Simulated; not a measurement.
Li2+, 1 electrons, occupied as 1s1 (the NIST ground configuration). Calculated with a radial shooting solver on a logarithmic mesh with Libxc functionals: scalar-relativistic Kohn-Sham, exchange-only r2SCAN, spin-unpolarised, spherical densities, finite nucleus; meta-GGA in the generalised Kohn-Sham scheme; Fermi nuclear charge, rms radius 2.444 fm; without spin polarisation the odd electron is poorly described.

Radial electron density D(r) = 4 pi r^2 rho(r):

r (bohr),D(r) (e/bohr)
0.01819,0.03079
0.01954,0.03527
0.02117,0.04099
0.02275,0.04689
0.02465,0.05440
0.02649,0.06213
0.02869,0.07195
0.03083,0.08203
0.0334,0.09479
0.0359,0.1078
0.03889,0.1243
0.04179,0.1411
0.04527,0.1621
0.04865,0.1835
0.0527,0.2101
0.05664,0.2370
0.06135,0.2703
0.06593,0.3037
0.07142,0.3448
0.07676,0.3857
0.08315,0.4355
0.08936,0.4846
0.0968,0.5438
0.104,0.6014
0.1127,0.6699
0.1211,0.7356
0.1312,0.8126
0.141,0.8849
0.1527,0.9680
0.1641,1.044
0.1778,1.129
0.1911,1.205
0.207,1.285
0.2224,1.354
0.241,1.423
0.259,1.476
0.2805,1.524
0.3015,1.554
0.3266,1.572
0.3509,1.572
0.3802,1.552
0.4086,1.516
0.4426,1.457
0.4756,1.386
0.5152,1.289
0.5537,1.189
0.5998,1.066
0.6446,0.9486
0.6983,0.8148
0.7504,0.6954
0.8129,0.5683
0.8736,0.4622
0.9464,0.3565
1.017,0.2741
1.102,0.1977
1.184,0.1425
1.283,0.09507
1.378,0.06353
1.493,0.03874
1.605,0.02372
1.738,0.01303
1.868,0.007216
2.024,0.003514

D(r) has 1 maximum, at r = 0.337 bohr.

The run behind this took 0.02 s of wall time on one thread (processor not recorded).
